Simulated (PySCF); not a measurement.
Homolysis of single bonds, series Ge F-H. Isolated molecules, 0 K electronic values unless said otherwise. Strings in code marks are SMILES.

Computed with PBE-D3(BJ)/def2-TZVP // B3LYP-D3(BJ)/def2-TZVP run with PySCF 2.14.0. 

```tsv
species	dipole moment (D)
whole molecule (`[F][Ge]([F])([F])[F]`)	___
radical fragment (`[F][GeH][F]`)	2.32
whole molecule (`[F][GeH2][F]`)	2.48
whole molecule (`[F][GeH3]`)	2.04
```

Problem. What belongs in the gaps?

Solution. 
- whole molecule (`[F][Ge]([F])([F])[F]`), dipole moment (D): 0.00
